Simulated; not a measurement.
`CCB(Cl)Br` + `NCS` → `CCNCS` + `ClBBr`  (substitution at a C–B bond)

Computed with an electronic-structure code on PBE0-D4/def2-TZVP structures; ΔE is electronic, products minus reactants. CBS: MP2 limit from def2 TZ/QZ plus the TZ coupled-cluster correction, frozen cores. DFT in def2-TZVPP. For Br outer-core shells are correlated without core-valence functions, which leaves a few kJ/mol of doubt a bond. Scalar relativity is left out up to krypton. One conformer a species, not always the lowest.

| level | ΔE (kJ/mol) |
| --- | --- |
| PBE0-D4 | 65.0 |
| ωB97X-V | 61.3 |
| ωB97M-V | 65.4 |
| HF/def2-TZVPP | 56.8 |

Q: What does CCSD(T)/CBS give? (Best estimate.)

A: The calculation gave: +64.5 kJ/mol. The listed levels differ from it by 0.5, -3.2, 0.9, -7.7 kJ/mol.

Largest T1 diagnostic among the species: 0.010.

In def2-TZVPP, CCSD(T) changes the Hartree–Fock value by +4.3 kJ/mol (the triples alone add −0.2 kJ/mol) and MP2 changes it by +8.2 kJ/mol.

CCSD(T)/CBS has its own doubt, a few kJ/mol and more with outer-core shells, so smaller differences from it don't rank the levels.

Wall-clock times of runs on species here (4 to 14 atoms): PBE0-D4/def2-TZVPP single point (4 runs), 1.5 to 4 s each; CCSD(T)/def2-TZVPP single point (4 runs), 6.5 s to 5.8 min each. They ran on 2 to 4 threads of Arm Neoverse V1 or Arm Neoverse V2 (where recorded). Some hosts were shared, and the program was a development build.
